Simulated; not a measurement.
Ideal-gas functions of `[F][AlH][Br]` at 298.15 K and 1 bar, from a frequency run at PBE0-D4/def2-TZVP.

Molar mass 126.89 g/mol, point group Cs (symmetry number 1), electronic degeneracy 1, moments of inertia 20.408, 217.199, 237.607 u Å². Harmonic wavenumbers (cm⁻¹, unscaled): 183, 421, 461, 646, 859, 2013.

Use S(trans) = R[1.5 ln M + 2.5 ln T − 1.1517]; rotational temperatures θ = 24.2544 K / I; S(rot) = R[ln(√π/σ · √(T³/θAθBθC)) + 1.5]; for each mode x = 1.438777 ν̃/T, S = R[x/(eˣ − 1) − ln(1 − e⁻ˣ)] and H = RT x/(eˣ − 1); 1 cm⁻¹ = 0.0119627 kJ/mol; R = 8.31446 J/(mol·K).

Task: By hand: the entropy, in J/(mol·K).

Result: Translation 169.3. Rotation: θ = 1.1885, 0.1117, 0.1021 K, giving 106.2. Vibration, mode by mode: 9.61, 3.72, 3.19, 1.58, 0.69, 0.01, in all 18.8. Electronic 0.0. Sum 294.3 J/(mol·K).

Task: By hand: H − E and G − E in kJ/mol, counted from the electronic energy.

Result: Zero-point energy ½ × 4583 × 0.0119627 = 27.4; thermal vibration 3.5; translation, rotation and pV give 4 RT = 9.9. H − E = 40.8 kJ/mol, and G − E = 40.8 − 298.15 × 294.3/1000 = -46.9 kJ/mol.

Vibration gives 6 % of the entropy.

Wall-clock times of runs on this molecule (4 atoms): PBE0-D4/def2-TZVP relaxation, 4.5 s; PBE0-D4/def2-TZVP vibrational analysis, 14 s. They ran on 2 threads (processor not recorded). The program was a development build.
